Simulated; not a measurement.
Reactions of CH₆BGa (`C[BH][GaH2]`).

Computed with an electronic-structure code on PBE0-D4/def2-TZVP structures; ΔE is electronic, products minus reactants. CCSD(T)/CBS is the MP2 limit (def2-TZVPP, def2-QZVPP) plus CCSD(T) − MP2 in def2-TZVPP, frozen cores. This one scheme is used for every species. Elements past krypton have def2 core potentials. For Ga, Se, Te, Ti outer-core shells are correlated without core-valence functions, which leaves a few kJ/mol of doubt a bond. Scalar relativity is left out up to krypton. Each species was taken in one conformer, which may not be the lowest.

(1) Order these by ΔE at CCSD(T)/CBS, lowest first. (Estimate.)
A. `C[BH][GaH2]` + `C=N` → `C=[N][GaH2]` + `BC`
B. `C[BH][GaH2]` + `[OH][Ti]([F])([Cl])[SeH]` → `C[O][Ti]([F])([Cl])[SeH]` + `[BH2][GaH2]`
C. `C[BH][GaH2]` + `C#C[SiH3]` → `C#C[SiH2][GaH2]` + `BC`
D. `C[BH][GaH2]` + `BCCN` → `BCCBC` + `[NH2][GaH2]`
E. `C[BH][GaH2]` + `NC([TeH])[SiH2]F` → `C[B]([GaH2])[TeH]` + `NC[SiH2]F`

Largest T1 diagnostic: 0.023, for `[OH][Ti]([F])([Cl])[SeH]`.

## Answers

(1) D (-148.2 kJ/mol), E (-102.6 kJ/mol), A (-43.2 kJ/mol), C (-27.5 kJ/mol), B (+78.6 kJ/mol).

Wall times of runs on species here: PBE0-D4/def2-TZVP vibrational analysis (12 runs), 11 s to 3.6 min each. They ran on 2 to 4 threads of various AMD EPYC, Arm Neoverse and Intel Xeon processors (where recorded). Some shared hosts; development build.
